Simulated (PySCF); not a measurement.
# Ionisation energy of Bk⁷⁸⁺ by level of theory

Bk⁷⁸⁺ [Ar] 3d1 [3d3/2^1, M_J = 3/2] → Bk⁷⁹⁺ [Ar], as a difference of total energies. Calculation: PySCF 2.14, in an uncontracted even-tempered set (15 s from 31 bohr⁻², ratio 2.8; 13 p from 41 bohr⁻², ratio 2.8; 8 d from 41 bohr⁻², ratio 2.8; 3 f from 120 bohr⁻², ratio 3); the two-component X2C-1e Hamiltonian. Correlated levels: [Ne] frozen; the 72 highest virtual spinors dropped. "Screened" scales the spin-orbit matrix elements by Boettger's factors to mimic the two-electron term; Breit and QED terms are absent.

```json
{"method": "GHF (spin-free)", "ionisation energy (eV)": "10321.7"}
{"method": "GMP2 (spin-free)", "ionisation energy (eV)": "10321.3"}
{"method": "GHF (screened spin-orbit)", "ionisation energy (eV)": "10484.8"}
{"method": "GMP2 (screened spin-orbit)", "ionisation energy (eV)": "10484.6"}
```

Breit and QED terms and the two-electron picture change are absent.

The spin-free rows lack the spin-orbit shift.

For comparison: 10480 ± 120 eV (theoretical estimate listed by NIST; NIST Atomic Spectra Database, ionization energies).
